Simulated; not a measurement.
# Competing steps

Reactants: CH₆ClNSi ([CH3][SiH]([NH2])[Cl]) (brackets give SMILES or just the links). Saddle points were found for several chosen steps; others may exist. Gas-phase electronic energies, without zero-point energy, by CCSD(T) at an estimated basis limit (MP2 extrapolated from triple and quadruple zeta, plus CCSD(T) − MP2 in triple zeta); the program, def2-TZVPP and QZVPP, frozen cores, on PBE0-D4/def2-TZVP structures. Extrapolation: Hartree–Fock as exp(−7.88 √X), correlation as X^−2.97. No counterpoise correction.

Task: Rank the steps by the energy of their saddle points, lowest first, and give each saddle's height above the lowest. (Judge from chemistry; the value comes from the calculation.)
A. 1,2-elimination, to CH₃ClSi ([CH2][SiH][Cl]) + NH₃, still joined by a dative N–Si bond (breaks or loosens C–H, N–Si; forms H–N)
B. 1,2-elimination, to SiNH₂Cl ([NH][SiH][Cl]) + CH₄ (breaks or loosens C–Si, H–N; forms C–H)

Result: Computed: A (0.0 kJ/mol), B (60.3 kJ/mol). Heights count from the lowest.

The lowest of these saddles lies at 290.8 kJ/mol relative to the reactant.

Task: Does the lowest of these saddles lead to the lowest end structure (the products still in contact)? (A judgement: the text doesn't fix the answer.)

Result: Computed: No: the step over a higher saddle ends lower. Relative to the reactant, the ends lie at 239.2 (CH₃ClSi ([CH2][SiH][Cl]) + NH₃); 221.3 (SiNH₂Cl ([NH][SiH][Cl]) + CH₄) kJ/mol.

No T1 diagnostic of these runs exceeds 0.015.

For scale, one of the runs: CCSD(T)/def2-TZVPP, 230 basis functions, launched by `dft run in.yaml --threads 4 --pin off --events-out ev --progress --plain --max-ram 9574MiB`. Time: 89 s of wall clock on 4 CPU threads of an Arm Neoverse V1; the host was shared. Peak host memory: 3.7 GiB.
